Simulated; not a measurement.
Input file:

```yaml
crystal:
  periodic: [false, false, false]
  atoms:
    - { symbol: Ge, position_ang: [0.0, 0.0, 0.0] }
    - { symbol: O, position_ang: [0.0, 0.0, 2.12] }
    - { symbol: H, position_ang: [-0.9095, -0.2814, 2.4571] }
    - { symbol: H, position_ang: [1.4616, 0.0, -0.5162] }
    - { symbol: H, position_ang: [-0.73, 1.2648, -0.5162] }
    - { symbol: H, position_ang: [-0.73, -1.2648, -0.5162] }
    - { symbol: Cl, position_ang: [1.3153, -1.9973, 0.7946] }
    - { symbol: H, position_ang: [0.6933, -1.0528, 1.9346] }
basis:
  gaussian: { orbitals: def2-SVP }
hamiltonian:
  xc: pbe0
relax:
  f_tol: 0.15
  max_steps: 25
  restrain:
    - { distance: [0, 6], at: 3.42, k: 30.0 }
    - { distance: [7, 1], at: 2.21, k: 30.0 }
    - { distance: [0, 1], at: 1.77, k: 30.0 }
    - { distance: [7, 6], at: 1.37, k: 30.0 }
```

Launched with:

```bash
$ dft run input.yaml --threads 2 --pin off --max-ram 3072MiB --backend cpu --events-out ev --progress --plain --runs-dir out
```

Hardware: 2 threads of Arm Neoverse V2, with other jobs on the host.

Roughly how long does this run take, and how much memory?

22 s, with a peak of 0.18 GiB, for 11 ionic steps.
